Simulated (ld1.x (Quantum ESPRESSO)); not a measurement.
**Logarithmic derivatives: Cm, TM**

| Property | Result |
| --- | --- |
| Element | Cm |
| Generator | ld1.x (Quantum ESPRESSO) 7.5 |
| Type | norm-conserving Troullier–Martins (Kleinman–Bylander form) |
| Functional | PBE |
| Relativity | scalar-relativistic |
| Frozen core | [Xe] 4f14 5d10 6s2 |
| Valence charge | 16 |
| Reference configuration | 5f8 6p6 6d0 7s2 7p0 |
| Partial waves | 7s (bound): rc 2.70 bohr; 6d (bound, empty): rc 4.10 bohr; 5f (bound): rc 0.95 bohr; 6p (bound): rc 2.40 bohr |
| Local potential | the p channel |
| Core correction | Bessel-smoothed model core, default radius (core density twice the valence density) |

The phase is arctan(r·u′/u) with u = r·R(r), unwrapped; energies in Ry, scanned from -4 to 5 Ry. A pole is an energy at which the radial function vanishes at the test radius. The pseudo phase is shifted by a multiple of π to meet the all-electron one at the reference energy, and phase errors are pseudo minus all-electron; the curves can meet again beyond the range given. Levels narrower than the energy grid can be missing from the lists of poles. Where the grid stepped over a known ghost or core level, its pole and its step of π were put in at the level’s energy. n/a: not evaluated, since a narrow level or a reset projector energy made the automatic matching unsafe.

| channel | radius (bohr) | reference energy (Ry) | poles, all-electron | poles, pseudo | unbroken range about the reference energy with phases within 0.05 rad | phase error 1 Ry above the reference energy (rad) |
| --- | --- | --- | --- | --- | --- | --- |
| s | 4.45 | -0.29 | -3.87, 0.18, 3.12 | -0.77, 0.19, 2.98 | -0.7 to 1.1 | +0.013 |
| p | 4.45 | -1.71 | 0.97, 4.26 | 0.88, 3.73 | n/a | n/a |
| d | 4.45 | -0.08 | 0.15, 2.31 | 0.15, 2.34 | below 0.9 | +0.041 |
| f | 4.45 | -0.23 | -0.21, 1.67, 4.40 | -0.21, 1.66, 4.49 | below 2.8 | -0.019 |

Note: ghost state, extra bound levels that the all-electron valence spectrum of the same l lacks: s at -10.4 eV. A true bound ghost makes a file unfit for plane-wave use.

Phases in the f channel:

```csv
E (Ry),all-electron,pseudo
-4.00,1.462,1.462
-3.52,1.456,1.456
-3.04,1.448,1.448
-2.56,1.438,1.438
-2.08,1.425,1.425
-1.60,1.408,1.408
-1.12,1.383,1.383
-0.64,1.341,1.341
-0.16,-1.809,-1.808
0.32,-2.063,-2.064
0.80,-3.641,-3.659
1.28,-4.564,-4.568
1.76,-4.737,-4.739
2.24,-4.872,-4.875
2.72,-5.378,-5.367
3.20,-7.525,-7.505
3.68,-7.752,-7.743
4.16,-7.828,-7.820
4.64,-7.878,-7.868
```

The calculation behind this took 3.2 s of wall time on one thread (processor not recorded).
